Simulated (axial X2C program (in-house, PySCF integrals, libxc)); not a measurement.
Which molecule has these constants?

All values come from calculations with an axial X2C code built on PySCF integrals, spin-free (one-electron X2C) or two-component (2c: spin–orbit coupling with atomic mean-field Coulomb and Gaunt terms, which also bring small scalar terms), in Dyall basis sets with cores contracted in-house; open shells are unrestricted.

A two-component PBE0 calculation in a Dyall 3-zeta basis gave Re = 2.747 Å, ωe = 186.5 cm⁻¹, De = 1.36 eV, Ω = 1/2.

Problem. Which molecule is it?
A. ClF⁻
B. ICl⁻
C. AtCl⁻
D. BrCl⁻

Solution. D. The others have ICl⁻ 2.906 Å and 165.8 cm⁻¹ (Ω = 1/2); AtCl⁻ 3.022 Å and 144.5 cm⁻¹ (Ω = 1/2); ClF⁻ 2.227 Å and 309.3 cm⁻¹ (Ω = 1/2).

Each entry is the lowest single determinant of a limited PBE0 search at one distance. De goes to single-determinant-based atoms at the same level (for ions the charge split of lowest energy) and is withheld (n/a) where an atom does not fit its ground term or J level. Main or longest-lived isotopes. Some light 2c atoms are not at their ground J level, so De misses part of their lowering (0.04 eV or less). The functionals have no current term, which raises determinants with orbital currents.

Timing: 4 timed runs behind this (inputs of 2 atoms) needed 1.8 to 8.4 s of wall time each, on one thread of various Arm Neoverse processors. The hosts were shared with other jobs.
